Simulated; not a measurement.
Basis-set extrapolation for CH10BNSi2 (PBE0-D4/def2-TZVP geometry, frozen core, the Gaussian-basis code of the program). Multiplicity 1, RHF reference.

|  | def2-TZVPP | def2-QZVPP |
| --- | --- | --- |
| HF | -700.763327 | -700.787986 |
| MP2 correlation | -0.779236 | -0.831221 |
| CCSD(T) correlation | -0.874259 | not run |

Energies in hartree. Use E(X) = E(∞) + A·exp(−7.88·√X) for Hartree–Fock and E(X) = E(∞) + B·X^(−2.97) for correlation, with X = 3 and 4, and add CCSD(T) minus MP2 of the smaller set to the MP2 limit.

Problem. What is the CCSD(T) energy at the basis-set limit?

Solution. HF limit: -700.787986 + (-0.024659) × 0.13774 = -700.79138. MP2 limit: -0.831221 + (-0.051985) × 0.74074 = -0.86973. Higher-order term: -0.874259 − (-0.779236) = -0.09502. Total: -701.75613 hartree, 311.2 kJ/mol below CCSD(T)/def2-TZVPP.

Wall-clock times of runs on this molecule (15 atoms): PBE0-D4/def2-TZVPP single point, 3.3 s; CCSD(T)/def2-TZVPP single point, 7.6 min. They ran on 4 threads of Intel Xeon Platinum 8488C. The hosts were shared with other jobs. The program was a development build.
